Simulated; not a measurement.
Task: All-electron atom: the neptunium ion Np18+ in [Xe] 4f14 5d7 (the NIST ground configuration). Calculated with a radial shooting solver on a logarithmic mesh with Libxc functionals: non-relativistic Kohn-Sham, TPSS, spin-polarised, spherical densities, point nucleus; open shells are filled with parallel spins first (spin-orbit coupling, left out, can overturn this in heavy ions); meta-GGA in the generalised Kohn-Sham scheme; relativity is left out, which matters for an element this heavy. Some entries of the table are withheld. Estimate them.

orbital  occ.  eigenvalue (Ry)  <r> (bohr)  <1/r> (bohr^-1)
1s down     1        -7581.492     0.01625            92.46
1s up       1        -7581.492     0.01625            92.46
2s up       1        -1339.297     0.06801            21.93
2s down     1        -1339.235     0.06800            21.93
2p up       3        -1296.745     0.05735            21.97
2p down     3        -1296.698     0.05735            21.98
3s up       1        -358.1768      0.1691            8.648
3s down     1        -358.1553      0.1691            8.649
3p up       3        -337.3967      0.1604            8.611
3p down     3        -337.3738      0.1604            8.611
3d up       5        -298.7423      0.1389            8.561
3d down     5        -298.6985      0.1389            8.561
4s up       1        -109.9822      0.3594            3.934
4s down     1        -109.9548      0.3594            3.933
4p up       3        -100.3394      0.3586            3.857
4p down     3        -100.3044      0.3585            3.857
4d up       5        -82.41574      0.3541            3.709
4d down     5        -82.36352      0.3540            3.709
4f up       7              (1)      0.3391            3.481
4f down     7              (2)      0.3388            3.483
5s up       1              (3)      0.7180            1.891
5s down     1              (4)      0.7175            1.894
5p up       3        -38.88643      0.7400            1.819
5p down     3        -38.57968      0.7399            1.820
5d up       5        -31.91093      0.7908            1.670
5d down     2        -31.60796      0.7917            1.669

Result: 
(1) 4f up eigenvalue (Ry): -57.63050
(2) 4f down eigenvalue (Ry): -57.56937
(3) 5s up eigenvalue (Ry): -42.79679
(4) 5s down eigenvalue (Ry): -42.49249

Timing: the calculation behind this took 0.23 s of wall time on one thread (processor not recorded).
